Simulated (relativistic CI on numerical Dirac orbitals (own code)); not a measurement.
## Energy levels of Fm¹¹⁺

These numbers are calculated, not measured: Dirac-Coulomb-Breit CI, separate exchange-only KLI orbitals for each configuration, model QED (radiative potential, 1s self-energy scaled to tabulated hydrogen-like ionisation energies), unscaled Slater integrals (own radial code, finite nucleus).

CI space (outside the closed core [Xe] 4f14 5d10): 5f⁷6s²6p², 5f⁹6s², 5f⁹6s6p, 5f⁸6s²7s. The list is cut by size and lacks configurations that can hold low levels.

```csv
No.,Configuration,Term,J,E (eV),%,Next component (%)
1,5f⁷(8S°)6p²(3P),¹⁰P°,7/2,0.0000,28,21 ⁸S°
2,5f⁷6s²6p²,⁴H°,7/2,3.2444,10,9 ⁴F°
3,5f⁷(6D°)6p²(1S),⁶D°,5/2,4.4490,18,13 ⁶P°
4,5f⁷(6I°)6p²(1S),⁶I°,7/2,4.7205,23,15 ⁴H°
5,5f⁷(6I°)6p²(1S),⁶I°,9/2,4.8676,18,12 ⁴H°
6,5f⁷(6P°)6p²(1S),⁶P°,3/2,5.2029,27,21 ⁸D°
7,5f⁷(6I°)6p²(1S),⁶I°,17/2,5.4436,28,20 ⁴K°
8,5f⁷(6I°)6p²(1S),⁶I°,11/2,5.6067,21,12 ⁸K°
9,5f⁷(6I°)6p²(1S),⁶I°,13/2,5.8856,19,10 ⁴I°
10,5f⁷(6D°)6p²(1S),⁶D°,9/2,5.9418,13,12 ⁶I°
11,5f⁷(6I°)6p²(1S),⁶I°,15/2,6.0392,24,11 ⁸H°
12,5f⁷(4D°)6p²(1S),⁴D°,7/2,6.4090,14,12 ⁶D°
13,5f⁷(4G°)6p²(1S),⁴G°,5/2,6.7584,14,14 ⁶H°
14,5f⁷(6I°)6p²(1S),⁶I°,7/2,7.0588,12,10 ⁸K°
15,5f⁷(6G°)6p²(1S),⁶G°,11/2,7.1098,15,13 ⁶F°
16,5f⁷6s²6p²,⁶D°,5/2,7.2597,15,12 ⁶P°
17,5f⁷(6D°)6p²(1S),⁶D°,1/2,7.3062,43,35 ⁸F°
18,5f⁷(4F°)6p²(1S),⁴F°,9/2,7.3430,12,11 ⁶D°
19,5f⁷6s²6p²,⁶P°,3/2,7.4430,15,14 ⁶D°
20,5f⁷(4F°)6p²(3P),⁶G°,3/2,7.5022,20,15 ⁴F°
21,5f⁷(4N°)6p²(1S),⁴N°,17/2,7.6185,21,15 ²M°
22,5f⁷(4H°)6p²(1S),⁴H°,13/2,7.8859,14,12 ⁶H°
23,5f⁷(4G°)6p²(1S),⁴G°,11/2,7.9405,15,11 ²H°
24,5f⁷(6G°)6p²(1S),⁶G°,13/2,8.0337,17,14 ⁴H°
25,5f⁷(4G°)6p²(1S),⁴G°,7/2,8.2756,14,12 ⁴F°
26,5f⁷(4D°)6p²(3P),⁶F°,1/2,8.3158,40,30 ⁴D°
27,5f⁷(4G°)6p²(1S),⁴G°,9/2,8.3746,10,10 ⁶H°
28,5f⁷(6G°)6p²(1S),⁶G°,7/2,8.5739,12,8 ⁸H°
29,5f⁷(4I°)6p²(1S),⁴I°,15/2,8.7742,17,15 ⁶H°
30,5f⁷(4N°)6p²(1S),⁴N°,19/2,8.8546,18,15 ⁴L°
31,5f⁷(4G°)6p²(3P),⁶H°,5/2,8.9045,19,17 ⁴G°
32,5f⁷(4L°)6p²(1S),⁴L°,13/2,8.9105,19,12 ⁴H°
33,5f⁷(4G°)6p²(1S),⁴G°,9/2,8.9489,12,11 ²H°
34,5f⁷(4N°)6p²(1S),⁴N°,23/2,9.1117,29,18 ²O°
35,5f⁷(4K°)6p²(1S),⁴K°,11/2,9.1649,20,11 ²I°
36,5f⁷(6F°)6p²(1S),⁶F°,5/2,9.2274,15,13 ⁴F°
37,5f⁷(4L°)6p²(1S),⁴L°,15/2,9.2603,19,11 ⁴K°
38,5f⁷(4H°)6p²(1S),⁴H°,7/2,9.3438,20,12 ²G°
39,5f⁷(6F°)6p²(1S),⁶F°,3/2,9.3644,22,17 ⁶G°
40,5f⁷(6H°)6p²(1S),⁶H°,11/2,9.4546,14,14 ⁴H°
41,5f⁷(4N°)6p²(1S),⁴N°,21/2,9.4884,22,13 ⁴M°
42,5f⁷(4H°)6p²(1S),⁴H°,9/2,9.5626,15,10 ⁶H°
43,5f⁷(4F°)6p²(1S),⁴F°,5/2,9.6855,13,11 ⁶H°
44,5f⁷6s²6p²,⁴P°,3/2,9.6986,14,13 ⁴D°
45,5f⁷(6F°)6p²(1S),⁶F°,9/2,9.8455,11,10 ⁴H°
46,5f⁷(6H°)6p²(1S),⁶H°,7/2,9.8826,16,12 ⁴G°
47,5f⁷(4N°)6p²(1S),⁴N°,17/2,9.9216,15,11 ⁴L°
48,5f⁷(2I°)6p²(3P),⁴K°,11/2,10.0379,14,12 ⁴I°
49,5f⁷(6G°)6p²(1S),⁶G°,7/2,10.0513,12,11 ⁴H°
50,5f⁷(4L°)6p²(1S),⁴L°,15/2,10.1233,13,12 ⁶H°
51,5f⁷(4H°)6p²(1S),⁴H°,11/2,10.2478,14,13 ⁴G°
52,5f⁷(4D°)6p²(3P),⁶F°,3/2,10.2879,20,20 ⁴D°
53,5f⁷(4H°)6p²(1S),⁴H°,13/2,10.3722,16,15 ⁴I°
54,5f⁷(4I°)6p²(1S),⁴I°,15/2,10.4020,19,18 ⁴K°
55,5f⁷(2H°)6p²(3P),⁴I°,9/2,10.4060,17,12 ⁴H°
56,5f⁷(2F°)6p²(3P),⁴G°,5/2,10.5038,15,12 ⁴F°
57,5f⁷(4D°)6p²(1S),⁴D°,1/2,10.5170,43,35 ⁶F°
58,5f⁷(4L°)6p²(1S),⁴L°,19/2,10.5319,23,12 ⁶K°
59,5f⁷(4H°)6p²(1S),⁴H°,11/2,10.5724,13,11 ⁴I°
60,5f⁷(4I°)6p²(1S),⁴I°,13/2,10.6017,21,12 ⁴K°
61,5f⁷(4H°)6p²(1S),⁴H°,9/2,10.6333,14,14 ⁴G°
62,5f⁷(4L°)6p²(1S),⁴L°,13/2,10.6613,16,14 ⁴K°
63,5f⁷(4G°)6p²(1S),⁴G°,7/2,10.6619,16,10 ⁴F°
64,5f⁷(4L°)6p²(1S),⁴L°,17/2,10.6740,16,14 ⁴M°
65,5f⁷(4G°)6p²(1S),⁴G°,5/2,10.8440,31,22 ⁶H°
66,5f⁷(4K°)6p²(1S),⁴K°,11/2,10.9842,16,10 ⁶L°
67,5f⁷(4H°)6p²(1S),⁴H°,13/2,11.1012,16,12 ⁶G°
68,5f⁷(4G°)6p²(1S),⁴G°,7/2,11.1432,18,14 ⁴H°
69,5f⁷(4L°)6p²(1S),⁴L°,19/2,11.1537,17,15 ⁴M°
70,5f⁷(4D°)6p²(1S),⁴D°,3/2,11.1719,18,16 ⁴F°
```

Energies count from the lowest computed level; ° marks odd parity. Percentages are summed over parent terms; the parents shown are those of the largest component, closed shells are left out there.

The mean weight of the leading LS term, summed over parents, in these 70 levels is 18 %, and that of the leading jj configuration (from the same eigenvectors) 57 %, so jj coupling describes them better and the LS labels are nominal.

At this charge energies of transitions that change n are usually good to better than 1 %, and those within a shell (Δn = 0) to a few per cent. Terms inside the open d or f shell come out 10 to 20 % too wide with unscaled integrals. Levels and lines within the n = 5 or 6 shells can be off by up to 10 % or somewhat more, and those that change n by about 2 %, since core polarisation is missing.

LS names give the leading component of a level, which can be under half, so a name can repeat, a term be missing and a line seem to break the LS rules.

Time and hardware: the run behind this took 18 s on one thread (processor not recorded).
